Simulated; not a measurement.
CH₈GeSSi (`S[SiH2][CH2][GeH3]`) at its PBE0-D4/def2-TZVP geometry, where that method's forces vanish. The species carries charge 0 and has multiplicity 1.

```xyz
12

S     1.4931    0.0720    2.0212
Si    1.2909   -0.7470    0.0513
C    -0.4421   -0.5862   -0.6093
Ge   -1.1965    1.2173   -0.4223
H     0.6383   -0.7950    2.5907
H     1.7294   -2.1685    0.0415
H     2.2330    0.0646   -0.7602
H    -1.1067   -1.2914   -0.1024
H    -0.4362   -0.8548   -1.6708
H    -0.1183    2.2728   -0.7208
H    -1.7295    1.4230    1.0025
H    -2.3553    1.3931   -1.4214
```

(1) What forces (eV/Å) does B3LYP-D4/def2-TZVPP give on these atoms in the Gaussian-basis code of the program? (Estimate.)

Results:

(1) The program gave:
```
S1   0.003  0.038  0.162
Si2  0.184 -0.131 -0.181
C3   0.002 -0.204 -0.066
Ge4 -0.119  0.179  0.003
H5   0.007  0.016  0.024
H6  -0.026  0.091 -0.008
H7  -0.062 -0.058  0.046
H8   0.034  0.042 -0.040
H9  -0.017  0.012  0.066
H10 -0.005  0.001  0.000
H11  0.002  0.005 -0.005
H12 -0.004  0.008 -0.001
```

B3LYP here is the variant with VWN-RPA as its local correlation; programs differ in this.

Wall times of runs on this molecule (12 atoms): PBE0-D4/def2-TZVPP single point, 2.7 s; B3LYP-D4/def2-TZVPP single point, 4.1 s; PBE0-D4/def2-TZVP relaxation, 24 s; PBE0-D4/def2-TZVP vibrational analysis, 2.8 min. They ran on 4 threads of Intel Xeon Platinum 8581C. The hosts were shared, and the program was a development build.
